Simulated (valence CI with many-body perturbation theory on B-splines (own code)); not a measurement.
## Energy levels of Fr21+

Level of theory: valence CI with perturbative core correlation (CI+MBPT): six valence electrons over a frozen Dirac-Fock core [Kr] 4d10 4f14, radial functions for each j: 9 s, 9 p, 8 d, 6 f, 3 g, 1 h, with the one-electron correlation potential Σ1 (screened to all orders), the two-electron term Σ2, the three-electron term Σ3, Breit, model QED; selected single and double excitations, second order for the rest, scaled by the run's own slope (own B-spline code, finite nucleus).

No measured levels were compared; by estimate levels hold to about 250 cm⁻¹ or 0.2 % of their energy and the worst to 1 %, as in measured heavy ions of charge 2 to 7; those with d or f electrons hold less well. The list stops below the first excitations out of the core.

Levels 1 to 11 of 11, with energies above the lowest level, (5s^2 5p1/2^2 5p3/2^2) J=2. "Leading %" is the weight of the configuration and term that name the level; weights of strongly mixed levels are sums over their largest components and can fall short. In the jj column 3d3/2^4 stands for four electrons in 3d with j = 3/2. Lifetimes count E1, E2, E3, M1 and M2 decay at the calculated energies, and are blank where another channel may lead or the interval is too uncertain; long ones can be off by a factor of two.

```csv
No.,Configuration,Term,J,E (cm⁻¹),Leading %,Leading jj,Lifetime,g
1,5s²5p⁴,³P,2,0,69,5s^2 5p1/2^2 5p3/2^2 (99 %),,1.349
2,5s²5p⁴,¹S,0,38161,61,5s^2 5p1/2^2 5p3/2^2 (99 %),341 ms,
3,5s²5p⁴,³P,1,350070,99,5s^2 5p1/2 5p3/2^3 (99 %),1.12 μs,1.500
4,5s²5p⁴,¹D,2,369550,69,5s^2 5p1/2 5p3/2^3 (98 %),2.02 μs,1.148
5,5s²5p³5d,³F°,2,692170,29,5s^2 5p1/2^2 5p3/2 5d3/2 (96 %),213 ps,1.063
6,5s²5p³5d,³P°,1,701580,27,5s^2 5p1/2^2 5p3/2 5d3/2 (93 %),126 ps,1.158
7,5s²5p³5d,³P°,0,704120,57,5s^2 5p1/2^2 5p3/2 5d3/2 (98 %),31.2 ns,
8,5s²5p³5d,³F°,3,707600,28,5s^2 5p1/2^2 5p3/2 5d3/2 (92 %),26.7 ns,1.138
9,5s²5p⁴,³P,0,735710,61,5s^2 5p3/2^4 (98 %),483 ns,
10,5s5p⁵,³P°,2,752680,30,5s^2 5p1/2^2 5p3/2 5d5/2 (67 %),108 ps,1.328
11,5s²5p³5d,³F°,4,762050,47,5s^2 5p1/2^2 5p3/2 5d5/2 (98 %),305 μs,1.272
```

The ionisation energy to 5s²5p³ ²P°3/2 of the next ion comes out as 571.24 eV (NIST: 590 ± 30 eV (theoretical)). All 11 levels together are meant to be complete up to 769750 cm⁻¹.

Timing: the run behind this took 7.4 min of wall time on one thread of Intel Xeon at 2.3 GHz. The host was shared with other jobs, which can slow a run.
